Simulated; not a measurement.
Initial-state core-level shifts of neutral actinium when its valence configuration changes from [Rn] 6d1 7s2. Calculated with a radial shooting solver on a logarithmic mesh with Libxc functionals: Dirac Kohn-Sham, PBE, spin-unpolarised, spherical densities, point nucleus; open shells fill j = l - 1/2 first. Shifts are changes of the shell-averaged eigenvalues in eV (positive: less bound).

valence,3p,3d,4f,6p
6d3,+1.684,+1.690,+1.676,+1.485
6d2 7s1,+0.952,+0.956,+0.947,+0.831
6d1.5 7s1 7p0.5,+0.005,+0.007,+0.002,-0.044
6d1 7s1 7p1,-1.004,-1.003,-1.004,-0.956
6d2.5 7p0.5,+0.883,+0.888,+0.876,+0.725
5f1 6d2,+0.583,+0.583,+0.578,-0.268

Cost: 7 timed runs behind this took 0.28 to 0.84 s of wall time each (median 0.29 s), on one thread (processor not recorded).
